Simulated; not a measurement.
Basis-set extrapolation for C6H10Cl2Si (`C=CC[Si](Cl)(Cl)CC=C`) (PBE0-D4/def2-TZVP geometry, frozen core, the Gaussian-basis code of the program). Multiplicity 1, RHF reference.

|  | def2-TZVPP | def2-QZVPP |
| --- | --- | --- |
| HF | -1441.176633 | -1441.221051 |
| MP2 correlation | -1.486565 | -1.598281 |
| CCSD(T) correlation | -1.644848 | not run |

Energies in hartree. Use E(X) = E(∞) + A·exp(−7.88·√X) for Hartree–Fock and E(X) = E(∞) + B·X^(−2.97) for correlation, with X = 3 and 4, and add CCSD(T) minus MP2 of the smaller set to the MP2 limit.

Question: What is the CCSD(T) energy at the basis-set limit?

Answer: HF limit: -1441.221051 + (-0.044418) × 0.13774 = -1441.22717. MP2 limit: -1.598281 + (-0.111716) × 0.74074 = -1.68103. Higher-order term: -1.644848 − (-1.486565) = -0.15828. Total: -1443.06648 hartree, 6.67 eV below CCSD(T)/def2-TZVPP.

Wall-clock times of runs on this molecule (19 atoms): PBE0-D4/def2-TZVPP single point, 4.2 s; CCSD(T)/def2-TZVPP single point, 67 s. They ran on one NVIDIA H100 GPU, with 6 threads (processor not recorded). Some GPUs were shared with other jobs. The program was a development build.
